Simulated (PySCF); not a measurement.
PySCF input file for C₂H₈FNSi₂, SMILES C=C[SiH2][Si@H](N)F, PBE/def2-TZVP. Geometry: B3LYP-D3(BJ)/def2-SVP. The structure was generated by enumeration; whether it is a known compound was not checked. The values are those of a single conformer.

```python
import numpy as np
from pyscf import gto, scf, dft, lo
from pyscf.data import radii
from pyscf.prop.polarizability import rks as pol

mol = gto.M(
    atom='''
    C     2.93916062    1.13205526   -0.50335566
    C     2.25879807    0.00380686   -0.25930755
    Si    0.57913216   -0.38782036   -0.99289776
    Si   -1.10456490   -0.41222396    0.64045700
    N    -2.63189976   -0.47998983   -0.14428915
    F    -0.89381548    0.93957715    1.55199170
    H     2.55742356    1.90282052   -1.18244403
    H     3.90833895    1.33958729   -0.03567846
    H     2.69960823   -0.72429195    0.43544041
    H     0.23754540    0.65380069   -2.01106566
    H     0.59620516   -1.72253156   -1.66802215
    H    -1.04723429   -1.55056188    1.59782739
    H    -2.83606103    0.10956180   -0.94529840
    H    -3.47988231   -0.71920270    0.36148984
    ''',
    basis='def2-TZVP',
    charge=0,
    spin=0,
    max_memory=1600,
    verbose=4,
)
mf = dft.RKS(mol, xc='pbe').density_fit(auxbasis='def2-universal-jkfit')
mf.grids.level = 3
mf.conv_tol = 1e-10
mf.max_cycle = 100
mf.kernel()
mf.analyze()

# [left out here: the lines that compute and print the populations, bond orders and multipoles]
```

Output:

```
PySCF version 2.14.0

[INPUT] verbose = 4
[INPUT] num. atoms = 14
[INPUT] num. electrons = 64
[INPUT] charge = 0
[INPUT] spin (= nelec alpha-beta = 2S) = 0
[INPUT] symmetry False subgroup None
[INPUT] Mole.unit = angstrom
[INPUT] Symbol           X                Y                Z      unit          X                Y                Z       unit  Magmom
[INPUT]  1 C      2.939160620000   1.132055260000  -0.503355660000 AA    5.554208607907   2.139274399273  -0.951204340650 Bohr   0.0
[INPUT]  2 C      2.258798070000   0.003806860000  -0.259307550000 AA    4.268509722996   0.007193922795  -0.490020251532 Bohr   0.0
[INPUT]  3 Si     0.579132160000  -0.387820360000  -0.992897760000 AA    1.094401172328  -0.732874265930  -1.876304836094 Bohr   0.0
[INPUT]  4 Si    -1.104564900000  -0.412223960000   0.640457000000 AA   -2.087325147808  -0.778990386384   1.210288324561 Bohr   0.0
[INPUT]  5 N     -2.631899760000  -0.479989830000  -0.144289150000 AA   -4.973569733709  -0.907049321277  -0.272666976246 Bohr   0.0
[INPUT]  6 F     -0.893815480000   0.939577150000   1.551991700000 AA   -1.689066463097   1.775543486399   2.932839260598 Bohr   0.0
[INPUT]  7 H      2.557423560000   1.902820520000  -1.182444030000 AA    4.832830112910   3.595809647002  -2.234495374327 Bohr   0.0
[INPUT]  8 H      3.908338950000   1.339587290000  -0.035678460000 AA    7.385690217470   2.531453098048  -0.067422517946 Bohr   0.0
[INPUT]  9 H      2.699608230000  -0.724291950000   0.435440410000 AA    5.101520198322  -1.368713419727   0.822863118468 Bohr   0.0
[INPUT] 10 H      0.237545400000   0.653800690000  -2.011065660000 AA    0.448895748150   1.235504244152  -3.800363315918 Bohr   0.0
[INPUT] 11 H      0.596205160000  -1.722531560000  -1.668022150000 AA    1.126664466452  -3.255112889320  -3.152105033208 Bohr   0.0
[INPUT] 12 H     -1.047234290000  -1.550561880000   1.597827390000 AA   -1.978985996353  -2.930137292391   3.019456161429 Bohr   0.0
[...]
pop of  0 C 1s            1.99985
pop of  0 C 2s            1.03289
pop of  0 C 3s            0.00354
pop of  0 C 4s            0.00052
pop of  0 C 5s            0.00005
pop of  0 C 2px           1.07555
pop of  0 C 2py           1.05915
pop of  0 C 2pz           1.02997
pop of  0 C 3px           0.00343
pop of  0 C 3py           0.00455
pop of  0 C 3pz           0.00305
pop of  0 C 4px           0.00074
pop of  0 C 4py           0.00083
pop of  0 C 4pz           0.00061
pop of  0 C 3dxy          0.00136
pop of  0 C 3dyz          0.00103
pop of  0 C 3dz^2         0.00057
pop of  0 C 3dxz          0.00119
pop of  0 C 3dx2-y2       0.00077
pop of  0 C 4dxy          0.00010
pop of  0 C 4dyz          0.00020
pop of  0 C 4dz^2         0.00004
pop of  0 C 4dxz          0.00007
pop of  0 C 4dx2-y2       0.00027
pop of  0 C 4f-3          0.00018
pop of  0 C 4f-2          0.00035
pop of  0 C 4f-1          0.00026
pop of  0 C 4f+0          0.00031
pop of  0 C 4f+1          0.00015
pop of  0 C 4f+2          0.00040
pop of  0 C 4f+3          0.00055
pop of  1 C 1s            1.99985
pop of  1 C 2s            1.05949
pop of  1 C 3s            0.00284
pop of  1 C 4s            0.00127
pop of  1 C 5s            0.00013
pop of  1 C 2px           1.11502
pop of  1 C 2py           1.07336
pop of  1 C 2pz           1.05301
pop of  1 C 3px           0.00285
pop of  1 C 3py           0.00327
pop of  1 C 3pz           0.00290
pop of  1 C 4px           0.00064
pop of  1 C 4py           0.00086
pop of  1 C 4pz           0.00057
pop of  1 C 3dxy          0.00089
pop of  1 C 3dyz          0.00100
pop of  1 C 3dz^2         0.00070
pop of  1 C 3dxz          0.00103
pop of  1 C 3dx2-y2       0.00089
pop of  1 C 4dxy          0.00043
pop of  1 C 4dyz          0.00021
pop of  1 C 4dz^2         0.00016
pop of  1 C 4dxz          0.00027
pop of  1 C 4dx2-y2       0.00029
pop of  1 C 4f-3          0.00023
pop of  1 C 4f-2          0.00045
pop of  1 C 4f-1          0.00030
pop of  1 C 4f+0          0.00033
pop of  1 C 4f+1          0.00027
pop of  1 C 4f+2          0.00029
pop of  1 C 4f+3          0.00064
pop of  2 Si 1s           1.99998
pop of  2 Si 2s           1.99956
pop of  2 Si 3s           1.10931
pop of  2 Si 4s           0.00287
pop of  2 Si 5s           0.00029
pop of  2 Si 2px          1.99978
pop of  2 Si 2py          1.99978
pop of  2 Si 2pz          1.99978
pop of  2 Si 3px          0.79868
pop of  2 Si 3py          0.86232
pop of  2 Si 3pz          0.87608
pop of  2 Si 4px          0.00672
pop of  2 Si 4py          0.00682
pop of  2 Si 4pz          0.00730
pop of  2 Si 5px          0.00092
pop of  2 Si 5py          0.00044
pop of  2 Si 5pz          0.00040
pop of  2 Si 6px          0.00009
pop of  2 Si 6py          0.00007
pop of  2 Si 6pz          0.00006
pop of  2 Si 3dxy         0.00206
pop of  2 Si 3dyz         0.00594
pop of  2 Si 3dz^2        0.00221
pop of  2 Si 3dxz         0.00931
pop of  2 Si 3dx2-y2      0.00736
pop of  2 Si 4dxy         0.00086
pop of  2 Si 4dyz         0.00239
pop of  2 Si 4dz^2        0.00075
pop of  2 Si 4dxz         0.00097
pop of  2 Si 4dx2-y2      0.00180
pop of  2 Si 4f-3         0.00043
pop of  2 Si 4f-2         0.00026
pop of  2 Si 4f-1         0.00022
pop of  2 Si 4f+0         0.00018
pop of  2 Si 4f+1         0.00035
pop of  2 Si 4f+2         0.00178
pop of  2 Si 4f+3         0.00024
pop of  3 Si 1s           1.99998
pop of  3 Si 2s           1.99958
pop of  3 Si 3s           1.01101
pop of  3 Si 4s           0.00540
pop of  3 Si 5s           0.00043
pop of  3 Si 2px          1.99980
pop of  3 Si 2py          1.99979
pop of  3 Si 2pz          1.99980
pop of  3 Si 3px          0.67480
pop of  3 Si 3py          0.61309
pop of  3 Si 3pz          0.73095
pop of  3 Si 4px          0.00842
pop of  3 Si 4py          0.01244
pop of  3 Si 4pz          0.01133
pop of  3 Si 5px          0.00115
pop of  3 Si 5py          0.00122
pop of  3 Si 5pz          0.00096
pop of  3 Si 6px          0.00017
pop of  3 Si 6py          0.00013
pop of  3 Si 6pz          0.00012
pop of  3 Si 3dxy         0.01286
pop of  3 Si 3dyz         0.01124
pop of  3 Si 3dz^2        0.00903
pop of  3 Si 3dxz         0.01319
pop of  3 Si 3dx2-y2      0.01146
pop of  3 Si 4dxy         0.00113
pop of  3 Si 4dyz         0.00441
pop of  3 Si 4dz^2        0.00128
pop of  3 Si 4dxz         0.00211
pop of  3 Si 4dx2-y2      0.00281
pop of  3 Si 4f-3         0.00054
pop of  3 Si 4f-2         0.00076
pop of  3 Si 4f-1         0.00047
pop of  3 Si 4f+0         0.00016
pop of  3 Si 4f+1         0.00031
pop of  3 Si 4f+2         0.00183
pop of  3 Si 4f+3         0.00028
pop of  4 N 1s            1.99989
pop of  4 N 2s            1.32891
pop of  4 N 3s            0.00199
pop of  4 N 4s            0.00206
pop of  4 N 5s            0.00015
pop of  4 N 2px           1.32511
pop of  4 N 2py           1.61946
pop of  4 N 2pz           1.38470
pop of  4 N 3px           0.00175
pop of  4 N 3py           0.01754
pop of  4 N 3pz           0.00735
pop of  4 N 4px           0.00089
pop of  4 N 4py           0.00081
pop of  4 N 4pz           0.00093
pop of  4 N 3dxy          0.00029
pop of  4 N 3dyz          0.00207
pop of  4 N 3dz^2         0.00010
pop of  4 N 3dxz          0.00136
pop of  4 N 3dx2-y2       0.00215
pop of  4 N 4dxy          0.00016
pop of  4 N 4dyz          0.00011
pop of  4 N 4dz^2         0.00019
pop of  4 N 4dxz          0.00019
pop of  4 N 4dx2-y2       0.00030
pop of  4 N 4f-3          0.00023
pop of  4 N 4f-2          0.00027
pop of  4 N 4f-1          0.00037
pop of  4 N 4f+0          0.00019
pop of  4 N 4f+1          0.00006
pop of  4 N 4f+2          0.00079
pop of  4 N 4f+3          0.00029
pop of  5 F 1s            1.99995
pop of  5 F 2s            1.85920
pop of  5 F 3s            0.00360
pop of  5 F 4s            0.00047
pop of  5 F 5s            0.00009
pop of  5 F 2px           1.91554
pop of  5 F 2py           1.82534
pop of  5 F 2pz           1.88055
pop of  5 F 3px           0.00294
pop of  5 F 3py           0.00145
pop of  5 F 3pz           0.00245
pop of  5 F 4px           0.00017
pop of  5 F 4py           0.00083
pop of  5 F 4pz           0.00045
pop of  5 F 3dxy          0.00115
pop of  5 F 3dyz          0.00275
pop of  5 F 3dz^2         0.00103
pop of  5 F 3dxz          0.00054
pop of  5 F 3dx2-y2       0.00175
pop of  5 F 4dxy          0.00019
pop of  5 F 4dyz          0.00052
pop of  5 F 4dz^2         0.00017
pop of  5 F 4dxz          0.00009
pop of  5 F 4dx2-y2       0.00033
pop of  5 F 4f-3          0.00004
pop of  5 F 4f-2          0.00003
pop of  5 F 4f-1          0.00005
pop of  5 F 4f+0          0.00003
pop of  5 F 4f+1          0.00000
pop of  5 F 4f+2          0.00008
pop of  5 F 4f+3          0.00003
pop of  6 H 1s            0.87237
pop of  6 H 2s            0.00460
pop of  6 H 3s            0.00264
pop of  6 H 2px           0.00016
pop of  6 H 2py           0.00041
pop of  6 H 2pz           0.00040
pop of  7 H 1s            0.86767
pop of  7 H 2s            0.00489
pop of  7 H 3s            0.00268
pop of  7 H 2px           0.00058
pop of  7 H 2py           0.00010
pop of  7 H 2pz           0.00026
pop of  8 H 1s            0.86622
pop of  8 H 2s            0.00458
pop of  8 H 3s            0.00258
pop of  8 H 2px           0.00019
pop of  8 H 2py           0.00031
pop of  8 H 2pz           0.00036
pop of  9 H 1s            1.06620
pop of  9 H 2s            0.00276
pop of  9 H 3s            0.00047
pop of  9 H 2px           0.00014
pop of  9 H 2py           0.00136
pop of  9 H 2pz           0.00130
pop of  10 H 1s           1.06302
pop of  10 H 2s           0.00316
pop of  10 H 3s           0.00070
pop of  10 H 2px          0.00006
pop of  10 H 2py          0.00243
pop of  10 H 2pz          0.00061
pop of  11 H 1s           1.09853
pop of  11 H 2s           0.00350
pop of  11 H 3s           0.00095
pop of  11 H 2px          0.00012
pop of  11 H 2py          0.00210
pop of  11 H 2pz          0.00195
pop of  12 H 1s           0.74765
pop of  12 H 2s           0.00507
pop of  12 H 3s           0.00407
pop of  12 H 2px          0.00015
pop of  12 H 2py          0.00130
pop of  12 H 2pz          0.00080
pop of  13 H 1s           0.74679
pop of  13 H 2s           0.00531
pop of  13 H 3s           0.00409
pop of  13 H 2px          0.00043
pop of  13 H 2py          0.00118
pop of  13 H 2pz          0.00059
 [note: PySCF takes these on meta-Lowdin orbitals]
 ** Mulliken atomic charges  **
charge of    0C =     -0.22252
charge of    1C =     -0.32441
charge of    2Si =      0.29163
charge of    3Si =      0.85557
charge of    4N =     -0.70066
charge of    5F =     -0.50182
charge of    6H =      0.11942
charge of    7H =      0.12382
charge of    8H =      0.12576
charge of    9H =     -0.07223
charge of   10H =     -0.06998
charge of   11H =     -0.10715
charge of   12H =      0.24096
charge of   13H =      0.24161
Dipole moment(X, Y, Z, Debye): -0.80198, -0.34556, -0.77340
Mulliken charges [-0.2423 -0.1653  0.0589  0.505  -0.5726 -0.2974  0.1198  0.1189  0.1107
 -0.0283 -0.02   -0.0544  0.2341  0.2328] spin [0. 0. 0. 0. 0. 0. 0. 0. 0. 0. 0. 0. 0. 0.]
lowdin charges [-0.2095 -0.3228  0.1896 -0.0365 -0.2428 -0.0168  0.1238  0.1222  0.1418
 -0.0154 -0.0158 -0.0368  0.16    0.159 ] spin [0. 0. 0. 0. 0. 0. 0. 0. 0. 0. 0. 0. 0. 0.]
meta_lowdin charges [-0.2225 -0.3244  0.2916  0.8556 -0.7007 -0.5018  0.1194  0.1238  0.1258
 -0.0722 -0.07   -0.1072  0.241   0.2416] spin [0. 0. 0. 0. 0. 0. 0. 0. 0. 0. 0. 0. 0. 0.]
IAO charges [-0.2801 -0.4044  0.3899  0.9869 -0.8271 -0.5362  0.1478  0.1526  0.1554
 -0.0975 -0.0967 -0.1389  0.2739  0.2742] spin [0. 0. 0. 0. 0. 0. 0. 0. 0. 0. 0. 0. 0. 0.]
bond order C1-C2: Mayer 1.936, Wiberg (Lowdin) 2.213
bond order C1-Si3: Mayer 0.086, Wiberg (Lowdin) 0.275
bond order C2-Si3: Mayer 1.004, Wiberg (Lowdin) 1.166
bond order Si3-Si4: Mayer 0.924, Wiberg (Lowdin) 1.032
bond order Si4-N5: Mayer 1.218, Wiberg (Lowdin) 1.603
bond order Si4-F6: Mayer 1.101, Wiberg (Lowdin) 1.682
bond order C1-H7: Mayer 0.946, Wiberg (Lowdin) 0.889
bond order C2-H7: Mayer 0.003, Wiberg (Lowdin) 0.113
bond order C1-H8: Mayer 0.939, Wiberg (Lowdin) 0.891
bond order C2-H8: Mayer 0.012, Wiberg (Lowdin) 0.117
bond order C1-H9: Mayer 0.007, Wiberg (Lowdin) 0.117
bond order C2-H9: Mayer 0.918, Wiberg (Lowdin) 0.836
bond order Si3-H10: Mayer 0.925, Wiberg (Lowdin) 0.906
bond order Si3-H11: Mayer 0.918, Wiberg (Lowdin) 0.908
bond order Si4-H12: Mayer 0.912, Wiberg (Lowdin) 0.907
bond order Si4-H13: Mayer 0.024, Wiberg (Lowdin) 0.100
bond order N5-H13: Mayer 0.914, Wiberg (Lowdin) 0.950
bond order N5-H14: Mayer 0.913, Wiberg (Lowdin) 0.949
dipole / D [-0.802  -0.3456 -0.7734] traceless quadrupole (Buckingham) / D A [[11.9402  1.8222  3.2272]
 [ 1.8222 -5.0868 -6.4595]
 [ 3.2272 -6.4595 -6.8534]]
ESP charges [-0.3683 -0.1362  0.0054  0.6744 -1.0446 -0.3038  0.1786  0.1647  0.1379
 -0.0032 -0.0293 -0.1003  0.4045  0.4202]
Isotropic polarizability 89.5080569829
Polarizability anisotropy 29.4478228599
 [note: both in bohr^3. PySCF takes this anisotropy from the diagonal elements alone (xx 109.05, yy 81.32, zz 78.15), so it depends on the molecule's orientation; the rotation-invariant anisotropy also includes the off-diagonal elements (xy 14.96, xz -3.25, yz -4.29) and is larger]
```

The run converged.
